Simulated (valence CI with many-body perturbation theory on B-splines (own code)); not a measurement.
**Level structure of Cn⁹⁹⁺**

Calculated by relativistic CI+MBPT: three valence electrons over a frozen Dirac-Fock core [Ne], a basis of 11 s, 11 p, 10 d, 8 f, 5 g, 2 h functions for each j, with the one-electron correlation potential Σ1, the two-electron term Σ2, the three-electron term Σ3, Breit, model QED; selected CI, second order for the rest, scaled by the run's own slope (own B-spline code, finite nucleus).

The last digits are not significant, and no measured levels were compared; by estimate large intervals hold to a few tenths of a per cent, small ones and those within an open d or f shell to about a per cent. The start configuration was taken from a lighter ion of the sequence.

Levels 136 to 175 of 175, with energies above the lowest level, (3s^2 3p1/2) J=1/2. "Leading %" is the weight of the configuration and term that name the level; weights of strongly mixed levels are sums over their largest components and can fall short, so below about 35 % the name and the second component can differ from the true leading terms, or belong to a minority configuration. In the jj column 3d3/2^4 stands for four electrons in 3d with j = 3/2. Lifetimes count E1, E2, E3, M1 and M2 decay at the calculated energies, and are blank where another channel may lead or the interval is too uncertain; long ones can be off by a factor of two.

```csv
No.,Configuration,Term,J,E (eV),Leading %,Leading jj,Lifetime
136,3p3d²,²S°,1/2,11011,40,3p3/2 3d3/2 3d5/2 (100 %),3.83 fs
137,3p3d²,²G°,7/2,11018,42,3p3/2 3d3/2 3d5/2 (100 %),4.02 fs
138,3p3d²,²G°,7/2,11038,38,3p3/2 3d3/2 3d5/2 (100 %),3.95 fs
139,3p3d²,²D°,5/2,11039,45,3p3/2 3d3/2 3d5/2 (100 %),3.88 fs
140,3p3d²,²G°,9/2,11045,69,3p3/2 3d3/2 3d5/2 (100 %),4.05 fs
141,3p3d²,²P°,3/2,11047,33,3p3/2 3d3/2 3d5/2 (100 %),3.81 fs
142,3p3d²,²D°,3/2,11063,55,3p3/2 3d3/2 3d5/2 (100 %),3.89 fs
143,3p3d²,²F°,5/2,11071,72,3p3/2 3d3/2 3d5/2 (100 %),3.90 fs
144,3p²4p,²P°,3/2,11071,26,3p1/2^2 4p3/2 (80 %),3.62 fs
145,3p3d²,²P°,1/2,11078,72,3p3/2 3d3/2 3d5/2 (100 %),3.88 fs
146,3s3p4d,⁴D°,5/2,11085,27,3s 3p1/2 4d5/2 (100 %),1.42 fs
147,3s3p4d,²F°,7/2,11114,43,3s 3p1/2 4d5/2 (99 %),1.42 fs
148,3s3p4d,²F°,5/2,11115,32,3s 3p1/2 4d5/2 (100 %),1.42 fs
149,3s3p4d,²P°,3/2,11127,31,3s 3p1/2 4d5/2 (80 %),1.69 fs
150,3s3p4f,⁴G,5/2,11164,60,3s 3p1/2 4f5/2 (100 %),643 as
151,3s3p4f,²G,7/2,11191,38,3s 3p1/2 4f5/2 (100 %),643 as
152,3s3p4f,⁴F,3/2,11193,36,3s 3p1/2 4f5/2 (79 %),786 as
153,3s3p4f,²F,5/2,11199,28,3s 3p1/2 4f5/2 (100 %),641 as
154,3p²4d,²D,3/2,11229,26,3p1/2^2 4d3/2 (78 %),2.16 fs
155,3s3p4f,⁴D,7/2,11270,34,3s 3p1/2 4f7/2 (100 %),688 as
156,3s3p4f,²G,9/2,11297,43,3s 3p1/2 4f7/2 (100 %),687 as
157,3s3p4f,²G,7/2,11302,38,3s 3p1/2 4f7/2 (100 %),690 as
158,3s3p4f,²D,5/2,11302,43,3s 3p1/2 4f7/2 (99 %),693 as
159,3d³,⁴F,5/2,11374,76,3d3/2^2 3d5/2 (100 %),4.42 fs
160,3d³,²H,9/2,11385,52,3d3/2^2 3d5/2 (100 %),4.62 fs
161,3d³,⁴P,3/2,11385,38,3d3/2^2 3d5/2 (100 %),4.37 fs
162,3d³,²G,7/2,11389,51,3d3/2^2 3d5/2 (100 %),4.51 fs
163,3d³,⁴P,1/2,11395,54,3d3/2^2 3d5/2 (100 %),4.33 fs
164,3d³,²D,5/2,11441,55,3d3/2^2 3d5/2 (100 %),4.38 fs
165,3p²4d,²D,5/2,11459,38,3p1/2^2 4d5/2 (99 %),1.41 fs
166,3p3d²,⁴G°,11/2,11522,76,3p3/2 3d5/2^2 (100 %),7.26 fs
167,3p²4f,²F°,5/2,11536,43,3p1/2^2 4f5/2 (99 %),647 as
168,3p3d²,²D°,5/2,11544,52,3p3/2 3d5/2^2 (100 %),6.86 fs
169,3p3d²,²F°,7/2,11547,51,3p3/2 3d5/2^2 (100 %),7.01 fs
170,3p3d²,⁴F°,9/2,11552,54,3p3/2 3d5/2^2 (100 %),6.91 fs
171,3p3d²,²P°,1/2,11578,63,3p3/2 3d5/2^2 (100 %),6.67 fs
172,3p3d²,²F°,7/2,11601,50,3p3/2 3d5/2^2 (100 %),6.68 fs
173,3p3d²,²D°,5/2,11608,59,3p3/2 3d5/2^2 (100 %),6.57 fs
174,3p3d²,²P°,3/2,11609,65,3p3/2 3d5/2^2 (100 %),6.80 fs
175,3p3d²,²P°,3/2,11629,49,3p3/2 3d5/2^2 (100 %),6.63 fs
```

Time and hardware: the run behind this took 93 s of wall time on one thread of Intel Xeon Platinum 8259CL (Skylake/Cascade Lake). The host was shared with other jobs, which can slow a run.
